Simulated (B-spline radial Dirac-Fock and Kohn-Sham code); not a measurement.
**Energy-loss ionisation edge N1 of Lv**

System: the free livermorium atom in the configuration [Rn] 5f14 6d10 7s2 7p4 (predicted ground configuration). Model: the first Born approximation with generalised oscillator strengths from a Dirac-Hartree-Slater potential (longitudinal and transverse terms; continuum final states only, so no white lines or fine structure). Program: a B-spline atomic structure program. The edge is taken at 3491.4 eV (orbital energy of the model).

Edge shape dσ/dE in barn per eV:

| E − edge (eV) | 60 kV, 5 mrad | 60 kV, 100 mrad | 80 kV, 50 mrad |
| --- | --- | --- | --- |
| 1 | 0.000712 | 0.0852 | 0.0417 |
| 3 | 0.000754 | 0.0896 | 0.0443 |
| 6 | 0.000796 | 0.0950 | 0.0469 |
| 10 | 0.000828 | 0.102 | 0.0492 |
| 15 | 0.000841 | 0.104 | 0.0500 |
| 20 | 0.000838 | 0.103 | 0.0498 |
| 30 | 0.000820 | 0.101 | 0.0488 |
| 40 | 0.000803 | 0.101 | 0.0481 |
| 50 | 0.000792 | 0.107 | 0.0480 |
| 65 | 0.000780 | 0.107 | 0.0476 |
| 80 | 0.000768 | 0.103 | 0.0468 |
| 100 | 0.000748 | 0.0995 | 0.0458 |
| 125 | 0.000724 | 0.0966 | 0.0446 |
| 150 | 0.000703 | 0.0944 | 0.0436 |
| 200 | 0.000664 | 0.0903 | 0.0417 |
| 250 | 0.000626 | 0.0865 | 0.0399 |
| 300 | 0.000591 | 0.0830 | 0.0381 |

For the first setting the maximum lies 15 eV above the edge. The intensity 300 eV above the edge is 70 % of the maximum.

Values without a named source are computed, but for edge energies of neutral atoms, which are taken from tables.
